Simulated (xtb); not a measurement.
Relaxation of ZrI4 (start shape: trigonal monopyramidal). Method: GFN2-xTB as run in xtb.

```bash
xtb start.xyz --gfn 2 --chrg 0 --uhf 0 --ohess vtight --cycles 600 --iterations 500
```

```xyz
5

Zr    -0.199661    -0.423230    -0.445485
I      0.798673     1.692987     1.782009
I     -0.370159     1.953449    -2.627021
I     -2.771170    -1.129547     1.378064
I      2.542348    -2.093594    -0.087498
```

Output:

```
   -------------------------------------------------
          |                Calculation Setup                |
           -------------------------------------------------

          program call               : xtb start.xyz --gfn 2 --chrg 0 --uhf 0 --ohess vtight --cycles 600 --iterations 500
          coordinate file            : start.xyz


molecular fragmentation (1/2 indicates fragments):
11112
# atoms in fragment 1/2:     4     1
 fragment masses (1/2) :      471.94      126.90
CMA distance (Bohr)    :   7.919
constraining FC (au)   :  0.0500

           -------------------------------------------------
          |                 G F N 2 - x T B                 |
           -------------------------------------------------

        Reference                      10.1021/acs.jctc.8b01176
      * Hamiltonian:
        H0-scaling (s, p, d)           1.850000    2.230000    2.230000
        zeta-weighting                 0.500000
      * Dispersion:
        s8                             2.700000
        a1                             0.520000
        a2                             5.000000
        s9                             5.000000
      * Repulsion:
        kExp                           1.500000    1.000000
        rExp                           1.000000
      * Coulomb:
        alpha                          2.000000
        third order                    shell-resolved
        anisotropic                    true
        a3                             3.000000
        a5                             4.000000
        cn-shift                       1.200000
        cn-exp                         4.000000
        max-rad                        5.000000


          ...................................................
          :                      SETUP                      :
          :.................................................:
          :  # basis functions                  50          :
          :  # atomic orbitals                  45          :
          :  # shells                           15          :
          :  # electrons                        32          :
          :  max. iterations                   500          :
          :  Hamiltonian                  GFN2-xTB          :
          :  restarted?                      false          :
          :  GBSA solvation                  false          :
          :  PC potential                    false          :
          :  electronic temp.          300.0000000     K    :
          :  accuracy                    1.0000000          :
          :  -> integral cutoff          0.2500000E+02      :
          :  -> integral neglect         0.1000000E-07      :
          :  -> SCF convergence          0.1000000E-05 Eh   :
          :  -> wf. convergence          0.1000000E-03 e    :
          :  Broyden damping             0.4000000          :
          :  net charge                          0          :
          :  unpaired electrons                  0          :
          ...................................................

 iter      E             dE          RMSdq      gap      omega  full diag
   1    -14.6702527 -0.146703E+02  0.217E+01    0.08       0.0  T
   2    -15.8789451 -0.120869E+01  0.178E+01    7.04       1.0  T
   3    -16.7010551 -0.822110E+00  0.131E+01    3.59       1.0  T
   4    -16.6239626  0.770925E-01  0.139E+01    3.88       1.0  T
   5    -16.9031387 -0.279176E+00  0.672E+00    2.93       1.0  T
   6    -11.2769269  0.562621E+01  0.458E+01    0.08       1.0  T
   7    -10.6342547  0.642672E+00  0.498E+01    0.05       1.0  T
   8    -10.3434512  0.290803E+00  0.518E+01    0.04       1.0  T
   9    -10.3109858  0.324655E-01  0.521E+01    0.03       1.0  T
  10    -10.3085898  0.239599E-02  0.521E+01    0.03       1.0  T
  11    -10.2788097  0.297801E-01  0.556E+01    0.01       1.0  T
  12    -10.4071052 -0.128296E+00  0.525E+01    0.03       1.0  T
  13    -10.4711075 -0.640023E-01  0.519E+01    0.03       1.0  T
  14    -10.7591526 -0.288045E+00  0.498E+01    0.05       1.0  T
  15    -10.6701229  0.890297E-01  0.551E+01    0.01       1.0  T
  16    -11.5375561 -0.867433E+00  0.466E+01    0.05       1.0  T
  17    -14.5165538 -0.297900E+01  0.288E+01    0.09       1.0  T
  18    -11.6910294  0.282552E+01  0.467E+01    0.06       1.0  T
  19    -13.0835501 -0.139252E+01  0.384E+01    0.07       1.0  T
  20    -14.8478965 -0.176435E+01  0.275E+01    0.08       1.0  T
  21    -17.0430076 -0.219511E+01  0.176E+00    0.88       1.0  T
  22    -16.9200957  0.122912E+00  0.737E+00    0.36       1.0  T
  23    -17.0369061 -0.116810E+00  0.326E+00    0.75       1.0  T
  24    -17.0357341  0.117202E-02  0.339E+00    0.73       1.0  T
  25    -17.0427872 -0.705308E-02  0.177E+00    0.87       1.0  T
  26    -17.0317072  0.110800E-01  0.317E+00    1.27       1.0  T
  27    -17.0410174 -0.931020E-02  0.203E+00    1.02       1.0  T
  28    -16.8698517  0.171166E+00  0.823E+00    0.30       1.0  T
[...]

     #   Z          covCN         q      C6AA      α(0)
     1  40 Zr       3.166     1.056   101.938    24.295
     2  53 I        0.794    -0.264   391.408    34.154
     3  53 I        0.794    -0.264   391.407    34.154
     4  53 I        0.794    -0.264   391.405    34.154
     5  53 I        0.794    -0.264   391.407    34.154

 Mol. C6AA /au·bohr⁶  :       7858.721212
 Mol. C8AA /au·bohr⁸  :     776516.779138
 Mol. α(0) /au        :        160.910559


Wiberg/Mayer (AO) data.
largest (>0.10) Wiberg bond orders for each atom

 ---------------------------------------------------------------------------
     #   Z sym  total        # sym  WBO       # sym  WBO       # sym  WBO
 ---------------------------------------------------------------------------
     1  40 Zr   4.138 --     4 I    1.035     5 I    1.035     3 I    1.035
                             2 I    1.034
     2  53 I    1.162 --     1 Zr   1.034
     3  53 I    1.162 --     1 Zr   1.035
     4  53 I    1.162 --     1 Zr   1.035
     5  53 I    1.162 --     1 Zr   1.035
 ---------------------------------------------------------------------------

Topologies differ in total number of bonds
Writing topology from bond orders to xtbtopo.mol

molecular dipole:
                 x           y           z       tot (Debye)
 q only:       -0.000       0.000      -0.000
   full:       -0.000       0.000      -0.000       0.001
molecular quadrupole (traceless):
                xx          xy          yy          xz          yz          zz
 q only:        0.001       0.000       0.000      -0.001      -0.001      -0.001
  q+dip:        0.001       0.000       0.001      -0.001      -0.001      -0.001
   full:        0.001       0.000       0.001      -0.002      -0.001      -0.002

           -------------------------------------------------
          |                Geometry Summary                 |
           -------------------------------------------------

      molecular mass/u    :      598.8415292
   center of mass at/Å    :        0.0000063       0.0000096       0.0000144
  moments of inertia/u·Å² :        0.2637555E+04   0.2637694E+04   0.2637763E+04
rotational constants/cm⁻¹ :        0.6391385E-02   0.6391050E-02   0.6390883E-02

 * 4 selected distances

     #   Z          #   Z                                           value/Å
     1  40 Zr       2  53 I                                       2.7918709 (max)
     1  40 Zr       3  53 I                                       2.7918129
     1  40 Zr       4  53 I                                       2.7917593 (min)
     1  40 Zr       5  53 I                                       2.7918376

 * 1 distinct bonds (by element types)

   Z      Z             #   av. dist./Å        max./Å        min./Å
  40 Zr  53 I           4     2.7918202     2.7918709     2.7917593

           -------------------------------------------------
          |               Frequency Printout                |
           -------------------------------------------------
 projected vibrational frequencies (cm⁻¹)
eigval :       -0.00    -0.00    -0.00    -0.00     0.00     0.00
eigval :       31.45    31.45    32.03    32.04    32.04   159.89
eigval :      272.28   272.30   272.33
 reduced masses (amu)
   1:124.46   2:123.15   3:124.78   4:126.51   5:122.82   6:123.41   7:126.90   8:126.90
   9:119.92  10:119.92  11:119.92  12:126.90  13:103.65  14:103.65  15:103.65
 IR intensities (km·mol⁻¹)
   1:  0.00   2:  0.00   3:  0.00   4:  0.00   5:  0.00   6:  0.00   7:  0.00   8:  0.00
   9: 19.15  10: 19.15  11: 19.15  12:  0.00  13: 63.38  14: 63.39  15: 63.39
 Raman intensities (Ä⁴*amu⁻¹)
   1:  0.00   2:  0.00   3:  0.00   4:  0.00   5:  0.00   6:  0.00   7:  0.00   8:  0.00
Molecule has the following symmetry elements: 4*(C3) 3*(C2) 3*(S4) 6*(sigma)
It seems to be the Td point group
   9:  0.00  10:  0.00  11:  0.00  12:  0.00  13:  0.00  14:  0.00  15:  0.00
 output can be read by thermo (or use thermo option).
 writing <g98.out> molden fake output.
 recommended (thermochemical) frequency scaling factor: 1.0
           -------------------------------------------------
          |             Thermodynamic Functions             |
           -------------------------------------------------

td  symmetry found (for desy threshold:  0.10E+00) used in thermo

          ...................................................
          :                      SETUP                      :
          :.................................................:
          :  # frequencies                           9      :
          :  # imaginary freq.                       0      :
          :  linear?                             false      :
          :  only rotor calc.                    false      :
          :  symmetry                               td      :
          :  rotational number                      12      :
          :  scaling factor                  1.0000000      :
          :  rotor cutoff                   50.0000000 cm⁻¹ :
          :  imag. cutoff                  -20.0000000 cm⁻¹ :
          :.................................................:

    mode    ω/cm⁻¹     T·S(HO)/kcal·mol⁻¹    T·S(FR)/kcal·mol⁻¹   T·S(vib)
   ------------------------------------------------------------------------
       1     31.45    -1.71020 ( 13.53%)    -1.19388 ( 86.47%)    -1.26373
       2     31.45    -1.71019 ( 13.53%)    -1.19387 ( 86.47%)    -1.26372
       3     32.03    -1.69938 ( 14.41%)    -1.18845 ( 85.59%)    -1.26207
       4     32.04    -1.69921 ( 14.42%)    -1.18837 ( 85.58%)    -1.26204
       5     32.04    -1.69912 ( 14.43%)    -1.18832 ( 85.57%)    -1.26203
       6    159.89    -0.76059 ( 99.05%)    -0.71216 (  0.95%)    -0.76013
       7    272.28    -0.47158 ( 99.89%)    -0.55447 (  0.11%)    -0.47168
       8    272.30    -0.47153 ( 99.89%)    -0.55444 (  0.11%)    -0.47163
       9    272.33    -0.47148 ( 99.89%)    -0.55441 (  0.11%)    -0.47157
   ------------------------------------------------------------------------

   temp. (K)  partition function   enthalpy   heat capacity  entropy
                                   cal/mol     cal/K/mol   cal/K/mol   J/K/mol
 298.15  VIB  0.816E+05             3992.375     12.718     28.472
         ROT  0.862E+06              888.752      2.981     30.142
         INT  0.704E+11             4881.127     15.699     58.613
         TR   0.142E+29             1481.254      4.968     45.033
         TOT                        6362.3810    20.6669   103.6460   433.6549

       T/K    H(0)-H(T)+PV         H(T)/Eh          T*S/Eh         G(T)/Eh
   ------------------------------------------------------------------------
    298.15    0.101391E-01    0.127267E-01    0.492456E-01   -0.365189E-01
   ------------------------------------------------------------------------

         :::::::::::::::::::::::::::::::::::::::::::::::::::::
         ::                  THERMODYNAMIC                  ::
         :::::::::::::::::::::::::::::::::::::::::::::::::::::
         :: total free energy         -17.165199667158 Eh   ::
         ::.................................................::
         :: total energy              -17.128680761607 Eh   ::
         :: zero point energy           0.002587560114 Eh   ::
         :: G(RRHO) w/o ZPVE           -0.039106465665 Eh   ::
         :: G(RRHO) contrib.           -0.036518905551 Eh   ::
         :::::::::::::::::::::::::::::::::::::::::::::::::::::

optimized geometry written to: xtbopt.xyz


           -------------------------------------------------
          | TOTAL ENERGY              -17.128680761607 Eh   |
          | TOTAL ENTHALPY            -17.115954102008 Eh   |
          | TOTAL FREE ENERGY         -17.165199667158 Eh   |
          | GRADIENT NORM               0.000029557285 Eh/α |
          | HOMO-LUMO GAP               1.983198399804 eV   |
           -------------------------------------------------
```

Outcome: the intended bonds are there, in a shape that is tetrahedral; minimum. Bonds are judged by distance (1.2 times the sum of covalent radii, 1.32 for bridging hydrogen, 1.5 where pieces are held stiffly; atoms across a flat four-ring of two O, N, S or halogen bridges, and doubly bridged s-block atoms, are not joined).
